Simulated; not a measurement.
All-electron atom: Cf XXVI in [Xe] 4f14 5d5 (the NIST ground configuration).

Calculated with a radial shooting solver on a logarithmic mesh with Libxc functionals: Dirac Kohn-Sham, exchange-only PBE, spin-unpolarised, spherical densities, finite nucleus; open shells fill j = l - 1/2 first; Fermi nuclear charge, rms radius 5.84 fm (estimated from 0.836 A^(1/3) + 0.57 fm).

Energy parts (eV):
part                   energy
total              -893484.64
kinetic            1135953.26
electron-nucleus  -2297513.14
Hartree             281913.50
exchange            -13838.26

Orbitals (lengths in bohr, moments of r in powers of bohr; <r^-3> diverges for s and p1/2; r(90%) holds 90 % of the orbital's charge):
[
 {"orbital": "1s1/2", "occ.": "2", "eigenvalue (eV)": "-135748.7", "r(90%)": "0.0231", "<r^-3>": "-", "<1/r>": "137.7", "small-component weight": "1.48e-01"},
 {"orbital": "2s1/2", "occ.": "2", "eigenvalue (eV)": "-26499.15", "r(90%)": "0.0814", "<r^-3>": "-", "<1/r>": "35.37", "small-component weight": "3.53e-02"},
 {"orbital": "2p1/2", "occ.": "2", "eigenvalue (eV)": "-25666.34", "r(90%)": "0.0700", "<r^-3>": "-", "<1/r>": "35.41", "small-component weight": "3.55e-02"},
 {"orbital": "2p3/2", "occ.": "4", "eigenvalue (eV)": "-20400.12", "r(90%)": "0.0847", "<r^-3>": "44580", "<1/r>": "24.53", "small-component weight": "2.92e-02"},
 {"orbital": "3s1/2", "occ.": "2", "eigenvalue (eV)": "-7290.993", "r(90%)": "0.198", "<r^-3>": "-", "<1/r>": "12.78", "small-component weight": "1.22e-02"},
 {"orbital": "3p1/2", "occ.": "2", "eigenvalue (eV)": "-6903.149", "r(90%)": "0.190", "<r^-3>": "-", "<1/r>": "12.70", "small-component weight": "1.22e-02"},
 {"orbital": "3p3/2", "occ.": "4", "eigenvalue (eV)": "-5668.110", "r(90%)": "0.217", "<r^-3>": "11390", "<1/r>": "9.816", "small-component weight": "1.04e-02"},
 {"orbital": "3d3/2", "occ.": "4", "eigenvalue (eV)": "-5054.900", "r(90%)": "0.193", "<r^-3>": "2040", "<1/r>": "9.720", "small-component weight": "1.03e-02"},
 {"orbital": "3d5/2", "occ.": "6", "eigenvalue (eV)": "-4813.782", "r(90%)": "0.201", "<r^-3>": "1509", "<1/r>": "9.178", "small-component weight": "9.80e-03"},
 {"orbital": "4s1/2", "occ.": "2", "eigenvalue (eV)": "-2375.128", "r(90%)": "0.412", "<r^-3>": "-", "<1/r>": "5.505", "small-component weight": "4.59e-03"},
 {"orbital": "4p1/2", "occ.": "2", "eigenvalue (eV)": "-2195.215", "r(90%)": "0.413", "<r^-3>": "-", "<1/r>": "5.402", "small-component weight": "4.49e-03"},
 {"orbital": "4p3/2", "occ.": "4", "eigenvalue (eV)": "-1859.879", "r(90%)": "0.465", "<r^-3>": "3148", "<1/r>": "4.414", "small-component weight": "3.78e-03"},
 {"orbital": "4d3/2", "occ.": "4", "eigenvalue (eV)": "-1574.490", "r(90%)": "0.467", "<r^-3>": "538.7", "<1/r>": "4.245", "small-component weight": "3.57e-03"},
 {"orbital": "4d5/2", "occ.": "6", "eigenvalue (eV)": "-1513.887", "r(90%)": "0.481", "<r^-3>": "387.2", "<1/r>": "4.055", "small-component weight": "3.40e-03"},
 {"orbital": "4f5/2", "occ.": "6", "eigenvalue (eV)": "-1138.845", "r(90%)": "0.473", "<r^-3>": "100.3", "<1/r>": "3.823", "small-component weight": "3.07e-03"},
 {"orbital": "4f7/2", "occ.": "8", "eigenvalue (eV)": "-1122.001", "r(90%)": "0.480", "<r^-3>": "93.13", "<1/r>": "3.752", "small-component weight": "3.00e-03"},
 {"orbital": "5s1/2", "occ.": "2", "eigenvalue (eV)": "-984.3546", "r(90%)": "0.796", "<r^-3>": "-", "<1/r>": "2.590", "small-component weight": "1.70e-03"},
 {"orbital": "5p1/2", "occ.": "2", "eigenvalue (eV)": "-908.0666", "r(90%)": "0.819", "<r^-3>": "-", "<1/r>": "2.499", "small-component weight": "1.62e-03"},
 {"orbital": "5p3/2", "occ.": "4", "eigenvalue (eV)": "-811.3713", "r(90%)": "0.904", "<r^-3>": "929.6", "<1/r>": "2.150", "small-component weight": "1.40e-03"},
 {"orbital": "5d3/2", "occ.": "4", "eigenvalue (eV)": "-694.1760", "r(90%)": "0.961", "<r^-3>": "149.0", "<1/r>": "1.999", "small-component weight": "1.25e-03"},
 {"orbital": "5d5/2", "occ.": "1", "eigenvalue (eV)": "-677.5043", "r(90%)": "0.984", "<r^-3>": "107.9", "<1/r>": "1.935", "small-component weight": "1.21e-03"}
]

The highest occupied level is 5d5/2 at -677.50 eV. The electron density at the nucleus is 1.027e+07 e/bohr^3. For comparison, the ionisation energy in NIST's Atomic Spectra Database is 695 eV (theoretical). In exact Kohn-Sham theory the highest level is minus the ionisation energy, but local and semilocal functionals leave it too shallow, through self-interaction and a potential that decays too fast; potentials with the right tail come closer. The density falls to 0.001 e/bohr^3 at r = 1.58 bohr. Summed over all electrons, <r^2> = 9.935 bohr^2, which gives a Langevin (diamagnetic) susceptibility term of -7.87 x 10^-6 cm^3/mol.

Beside tabulated values, note that spin-unpolarised runs miss the spin-polarisation part of the exchange energy of open shells.

The calculation behind this took 0.15 s of wall time on one thread (processor not recorded).
